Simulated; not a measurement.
Values are calculated unless marked as measured or tabulated.
Species: W. Configuration: [Xe] 4f14 5d4 6s2 (the NIST ground configuration).

Code: a radial shooting solver on a logarithmic mesh with Libxc functionals. Model: scalar-relativistic Kohn-Sham, LDA (Slater exchange, VWN5 correlation), spin-polarised, spherical densities, finite nucleus; open shells are filled with parallel spins first (spin-orbit coupling, left out, can overturn this in heavy ions); Fermi nuclear charge, rms radius 5.3658 fm.

Energy parts (eV):
total: -438938.34
kinetic: 483345.24
electron-nucleus: -1085367.72
Hartree: 171611.70
exchange-correlation: -8527.56

Orbitals (lengths in bohr, moments of r in powers of bohr):
orbital,occ.,eigenvalue (eV),<r>
1s up,1,-69411.22,0.01836
1s down,1,-69411.22,0.01836
2s up,1,-11982.08,0.07763
2s down,1,-11981.92,0.07762
2p up,3,-10486.10,0.06946
2p down,3,-10485.98,0.06946
3s up,1,-2758.832,0.2013
3s down,1,-2758.769,0.2013
3p up,3,-2315.618,0.2014
3p down,3,-2315.551,0.2014
3d up,5,-1804.001,0.1824
3d down,5,-1803.894,0.1824
4s up,1,-568.2328,0.4499
4s down,1,-568.0871,0.4499
4p up,3,-422.7192,0.4783
4p down,3,-422.5718,0.4783
4d up,5,-238.0274,0.5117
4d down,5,-237.8442,0.5115
5s up,1,-79.6373,1.069
5s down,1,-78.2168,1.063
5p up,3,-43.9644,1.253
5p down,3,-42.1318,1.245
4f up,7,-33.3263,0.6098
4f down,7,-32.9541,0.6057
6s up,1,-6.4057,3.091
5d up,4,-5.4288,2.036
6s down,1,-5.0693,3.301
5d down,0,-3.3565,2.165

The highest occupied level is 6s down at -5.069 eV. For comparison, the ionisation energy in NIST's Atomic Spectra Database is 7.864 eV (measured). In exact Kohn-Sham theory the highest level is minus the ionisation energy, but local and semilocal functionals leave it too shallow, through self-interaction and a potential that decays too fast; potentials with the right tail come closer. Summed over all electrons, <r^2> = 69.06 bohr^2, which gives a Langevin (diamagnetic) susceptibility term of -54.7 x 10^-6 cm^3/mol.

Time and hardware: the calculation behind this needed 0.27 s of wall time on one thread (processor not recorded).
